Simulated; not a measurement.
Reaction (ligand exchange at the Al–C bond): `FC#[C][AlH2]` + `NC(O)=S` → `NC(=S)[O][AlH2]` + `C#CF`

Isolated molecules relaxed with PBE0-D4/def2-TZVP; ΔE leaves out vibrations. CBS: MP2 limit from def2 TZ/QZ plus the TZ coupled-cluster correction, frozen cores. This one scheme is used for every species. DFT in def2-TZVPP. B3LYP here is the variant with VWN-RPA as its local correlation; programs differ in this. One conformer a species, not always the lowest.

`FC#[C][AlH2]`:

Cartesian coordinates in Å:
```
F -1.343 0.757 -2.648
C -0.787 0.443 -1.554
C -0.256 0.142 -0.509
Al 0.573 -0.323 1.130
H 1.955 0.346 1.502
H -0.142 -1.365 2.078
```

`NC(O)=S`:

Cartesian coordinates in Å:
```
N -0.312 -0.996 0.007
C -0.077 0.315 0.094
O 1.082 0.636 -0.492
S -1.058 1.421 0.819
H -1.152 -1.364 0.411
H 0.341 -1.605 -0.454
H 1.176 1.592 -0.386
```

`NC(=S)[O][AlH2]`:

Z-matrix (Å, degrees):
```
N
C 1 1.348
H 1 1.006 2 122.0
H 1 1.003 2 118.2 3 -179.8
S 2 1.642 1 123.0 3 179.9
O 2 1.327 1 114.5 3 -0.2
Al 6 1.706 2 142.0 1 0.3
H 7 1.568 6 116.8 2 180.0
H 7 1.583 6 116.2 2 -0.0
```

`C#CF`:

Cartesian coordinates in Å:
```
C 0.232 -0.145 -0.587
C -0.195 0.122 0.493
F -0.650 0.406 1.645
H 0.613 -0.383 -1.551
```

```tsv
level	ΔE (kJ/mol)	difference from CCSD(T)/CBS
PBE-D4	-26.4	8.2
r2SCAN-D4	-27.4	7.2
B3LYP-D4	-38.2	-3.6
PBE0	-24.7	9.9
B3LYP	-33.6	1.0
HF/def2-TZVPP	-34.6	0.0
SCS-MP2/def2-TZVPP	-32.6	2.0
CCSD(T)/def2-TZVPP	-32.3	2.3
SCS-MP2/def2-QZVPP	-34.6	0.0
CCSD/CBS(def2)	-36.0	-1.4
CCSD(T)/CBS	-34.6	0
```

Largest T1 diagnostic among the species: 0.017.

The D4 term adds −4.6 kJ/mol with B3LYP and −2.6 kJ/mol with PBE0; it sums over pairs of atoms, weighted by their polarisabilities, and B3LYP, whose exchange is more repulsive, gets the larger term.

CCSD(T)/CBS has its own doubt, a few kJ/mol and more with outer-core shells, so smaller differences from it don't rank the levels.

Wall times of runs on species here (4 to 9 atoms): PBE-D4/def2-TZVPP single point (4 runs), 1.2 to 2.3 s each on 2 to 4 threads; r2SCAN-D4/def2-TZVPP single point (4 runs), 3.3 to 4.4 s each on 2 to 4 threads; CCSD(T)/def2-QZVPP single point, 16 s on one NVIDIA H100 GPU, with 2 threads; PBE0-D4/def2-TZVP vibrational analysis (3 runs), 20 to 78 s each on 2 threads. They ran on various AMD EPYC and Arm Neoverse processors. The hosts and some GPUs were shared, and the program was a development build.
